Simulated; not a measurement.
Reactions of `FC[NH][AlH][SH]`.

Calculated with an electronic-structure code (gas phase, PBE0-D4/def2-TZVP geometries, no zero-point term in ΔE). CCSD(T)/CBS adds triple-zeta CCSD(T) − MP2 to the extrapolated MP2 energy (def2 sets, frozen cores). This one scheme is used for every species. DFT in def2-TZVPP. For Br, Ge, Se outer-core shells are correlated without core-valence functions, which leaves a few kJ/mol of doubt a bond. Scalar relativity is left out up to krypton. Each species was taken in one conformer, which may not be the lowest. Close contacts that the SMILES don't draw, and that count in the energies: H···Al 1.94 Å in `CB[Se][AlH][SH]`.

```json
{"reaction": "`FC[NH][AlH][SH]` + `CB[Se]CF` → `CB[Se][AlH][SH]` + `FCNCF`", "CCSD/CBS(def2) (kJ/mol)": "-40", "HF/CBS(def2) (kJ/mol)": "-26", "MP2/CBS(def2) (kJ/mol)": "-47", "B2PLYP (kJ/mol)": "-33", "CCSD(T)/CBS(def2) (kJ/mol)": "-44"}
{"reaction": "`FC[NH][AlH][SH]` + `[SiH3]S` → `[SiH3][S][AlH][SH]` + `NCF`", "CCSD/CBS(def2) (kJ/mol)": "-35", "HF/CBS(def2) (kJ/mol)": "-27", "MP2/CBS(def2) (kJ/mol)": "-41", "B2PLYP (kJ/mol)": "-31", "CCSD(T)/CBS(def2) (kJ/mol)": "-37"}
{"reaction": "`FC[NH][AlH][SH]` + `FB[CH2][GeH3]` → `FC[NH][AlH2]` + `FB(S)[CH2][GeH3]`", "CCSD/CBS(def2) (kJ/mol)": "43", "HF/CBS(def2) (kJ/mol)": "49", "MP2/CBS(def2) (kJ/mol)": "41", "B2PLYP (kJ/mol)": "40", "CCSD(T)/CBS(def2) (kJ/mol)": "41"}
{"reaction": "`FC[NH][AlH][SH]` + `C[SiH2]C[SiH2]Cl` → `C[SiH2][CH2][AlH][SH]` + `FCN[SiH2]Cl`", "CCSD/CBS(def2) (kJ/mol)": "31", "HF/CBS(def2) (kJ/mol)": "34", "MP2/CBS(def2) (kJ/mol)": "29", "B2PLYP (kJ/mol)": "33", "CCSD(T)/CBS(def2) (kJ/mol)": "30"}
{"reaction": "`FC[NH][AlH][SH]` + CH₃NH₂ → `C[NH][AlH][SH]` + `NCF`", "CCSD/CBS(def2) (kJ/mol)": "-5", "HF/CBS(def2) (kJ/mol)": "-3", "MP2/CBS(def2) (kJ/mol)": "-6", "B2PLYP (kJ/mol)": "-6", "CCSD(T)/CBS(def2) (kJ/mol)": "-5"}
{"reaction": "`FC[NH][AlH][SH]` + `[AlH2][S][SiH3]` → `[SiH3][S][AlH][SH]` + `FC[NH][AlH2]`", "CCSD/CBS(def2) (kJ/mol)": "-1", "HF/CBS(def2) (kJ/mol)": "5", "MP2/CBS(def2) (kJ/mol)": "-3", "B2PLYP (kJ/mol)": "-1", "CCSD(T)/CBS(def2) (kJ/mol)": "-2"}
{"reaction": "`FC[NH][AlH][SH]` + `[AlH2][SH]` → `[SH][AlH][SH]` + `FC[NH][AlH2]`", "CCSD/CBS(def2) (kJ/mol)": "-1", "HF/CBS(def2) (kJ/mol)": "1", "MP2/CBS(def2) (kJ/mol)": "-2", "B2PLYP (kJ/mol)": "-1", "CCSD(T)/CBS(def2) (kJ/mol)": "-1"}
{"reaction": "`FC[NH][AlH][SH]` + HBr → `[SH][AlH][Br]` + `NCF`", "CCSD/CBS(def2) (kJ/mol)": "-82", "HF/CBS(def2) (kJ/mol)": "-89", "MP2/CBS(def2) (kJ/mol)": "-84", "B2PLYP (kJ/mol)": "-79", "CCSD(T)/CBS(def2) (kJ/mol)": "-80"}
{"reaction": "`FC[NH][AlH][SH]` + `CC[SiH2]F` → `C[CH2][AlH][SH]` + `FCN[SiH2]F`", "CCSD/CBS(def2) (kJ/mol)": "32", "HF/CBS(def2) (kJ/mol)": "34", "MP2/CBS(def2) (kJ/mol)": "31", "B2PLYP (kJ/mol)": "33", "CCSD(T)/CBS(def2) (kJ/mol)": "31"}
{"reaction": "`FC[NH][AlH][SH]` + `FC[SiH3]` → `[SiH3][AlH][SH]` + `FCNCF`", "CCSD/CBS(def2) (kJ/mol)": "92", "HF/CBS(def2) (kJ/mol)": "93", "MP2/CBS(def2) (kJ/mol)": "100", "B2PLYP (kJ/mol)": "91", "CCSD(T)/CBS(def2) (kJ/mol)": "90"}
```

Largest T1 diagnostic: 0.013, for `CB[Se][AlH][SH]`.

Wall-clock times of runs on species here (2 to 14 atoms): PBE0-D4/def2-TZVPP single point (25 runs), 0.5 to 8.5 s each on 2 to 4 threads, plus one NVIDIA H100 GPU for one of the runs; PBE0-D4/def2-TZVP relaxation (25 runs), 2.5 s to 2 min each on 2 to 4 threads, plus one NVIDIA H100 GPU for 2 of the runs; CCSD(T)/def2-TZVPP single point (25 runs), 0.89 s to 16 min each on 2 to 4 threads, plus one NVIDIA H100 GPU for 2 of the runs; PBE0-D4/def2-TZVP vibrational analysis (17 runs), 3.5 s to 6.4 min each on 2 to 4 threads, plus one NVIDIA H100 GPU for one of the runs. They ran on various AMD EPYC, Arm Neoverse and Intel Xeon processors (where recorded). Some hosts and some GPUs were shared with other jobs. The program was a development build.
